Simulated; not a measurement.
Species: Ga3+. Configuration: [Ar] 3d10 4s(up 0, down 0) (the NIST ground configuration).

All-electron calculation, scalar-relativistic Kohn-Sham, SCAN, spin-polarised, spherical densities, finite nucleus; meta-GGA in the generalised Kohn-Sham scheme; Fermi nuclear charge, rms radius 3.9973 fm. Program: a radial shooting solver on a logarithmic mesh with Libxc functionals.

Energy parts (hartree):
total: -1942.29857
kinetic: 1975.42803
electron-nucleus: -4646.33125
Hartree: 803.83547
exchange-correlation: -75.23082

Orbitals (lengths in bohr, moments of r in powers of bohr):
orbital  occ.  eigenvalue (hartree)      <r>
1s          2             -378.2959  0.04861
2s          2             -48.06609   0.2175
2p          6             -41.92278   0.1907
3s          2              -6.85825   0.6511
3p          6              -4.97904   0.6781
3d         10              -1.94240   0.7839

The highest occupied level is 3d at -52.855 eV. The density falls to 0.001 e/bohr^3 at r = 2.56 bohr.

Empty levels of this run are not shown, since the potential may be unsettled where no density lies.

Timing: the calculation behind this took 0.2 s on one thread (processor not recorded).
